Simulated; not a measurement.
Consider the formal exchange of groups at the Se–C bond: `C/N=C\[Se]C` + `[NH2][InH][Cl]` → `C[Se][InH][Cl]` + `C/N=C\N`.

Computed with an electronic-structure code on PBE0-D4/def2-TZVP structures; ΔE is electronic, products minus reactants. CBS: MP2 limit from def2 TZ/QZ plus the TZ coupled-cluster correction, frozen cores. Double bonds are as drawn, so ΔE can hold a change between cis and trans. Functionals use def2-TZVPP. B3LYP here is the variant with VWN-RPA as its local correlation; programs differ in this. Elements past krypton have def2 core potentials. For In, Se outer-core shells are correlated without core-valence functions, which leaves a few kJ/mol of doubt a bond. Scalar relativity is left out up to krypton. Each species was taken in one conformer, which may not be the lowest.

`C/N=C\[Se]C`:

Z-matrix (Å, degrees):
```
C
N 1 1.439
H 1 1.100 2 112.5
H 1 1.090 2 109.8 3 121.3
H 1 1.096 2 109.9 3 -120.3
C 2 1.253 1 119.4 3 37.1
Se 6 1.919 2 127.0 1 0.3
H 6 1.091 2 120.1 1 179.5
C 7 1.943 6 95.7 2 -175.2
H 9 1.089 7 110.1 6 -56.6
H 9 1.088 7 110.4 6 66.1
H 9 1.089 7 106.7 6 -175.0
```

`[NH2][InH][Cl]`:

```xyz
6

N     0.311    0.841   -0.733
In    0.014   -0.516    0.699
Cl   -2.223   -1.199    0.660
H     1.235    1.059   -1.070
H    -0.370    0.917   -1.473
H     1.033   -1.103    1.917
```

`C[Se][InH][Cl]`:

Z-matrix (Å, degrees):
```
C
Se 1 1.962
H 1 1.086 2 110.5
H 1 1.089 2 105.6 3 119.0
H 1 1.086 2 110.3 3 -122.1
In 2 2.475 1 99.1 3 57.8
Cl 6 2.344 2 111.2 1 -0.6
H 6 1.701 2 131.3 1 179.7
```

`C/N=C\N`:

Cartesian coordinates in Å:
```
C 0.562 -1.117 0.588
N 1.005 -0.264 -0.487
C 0.266 0.724 -0.781
N -0.899 1.110 -0.176
H 1.273 -1.931 0.725
H 0.485 -0.577 1.543
H -0.421 -1.573 0.388
H 0.584 1.390 -1.584
H -1.371 0.463 0.432
H -1.484 1.776 -0.647
```

| level | ΔE (kcal/mol) | difference from CCSD(T)/CBS |
| --- | --- | --- |
| B3LYP-D4 | -24.3 | -2.0 |
| ωB97X-V | -24.2 | -1.9 |
| ωB97M-V | -24.2 | -1.9 |
| B2PLYP | -23.0 | -0.7 |
| PBE | -23.4 | -1.1 |
| r2SCAN | -23.9 | -1.6 |
| B3LYP | -24.3 | -2.0 |
| CCSD/def2-TZVPP | -22.5 | -0.2 |
| MP2/def2-QZVPP | -21.7 | 0.6 |
| MP2/CBS(def2) | -22.1 | 0.2 |
| CCSD(T)/CBS | -22.3 | 0 |

Largest T1 diagnostic among the species: 0.014.

From PBE to PBE0 (25 % exact exchange), in def2-TZVPP and without D4, ΔE moves by −2.3 kcal/mol. In def2-TZVPP, CCSD(T) changes the Hartree–Fock value by +7.3 kcal/mol (the triples alone add +1.0 kcal/mol) and MP2 changes it by +7.4 kcal/mol.

CCSD(T)/CBS has its own doubt, a few kJ/mol and more with outer-core shells, so smaller differences from it don't rank the levels.

Wall-clock times of runs on species here (6 to 12 atoms): PBE0-D4/def2-TZVPP single point (4 runs), 1.4 to 4.5 s each; wB97X-V/def2-TZVPP single point (4 runs), 3.4 to 11 s each; wB97M-V/def2-TZVPP single point (4 runs), 4.8 to 17 s each; MP2/def2-QZVPP single point (4 runs), 13 to 21 s each; PBE0-D4/def2-TZVP relaxation (4 runs), 20 to 38 s each; PBE0-D4/def2-TZVP vibrational analysis (3 runs), 95 s to 2.7 min each. They ran on 2 to 4 threads of AMD EPYC 9R45 or Intel Xeon 6975P-C (where recorded). Some hosts were shared, so the times are rough. The program was a development build.
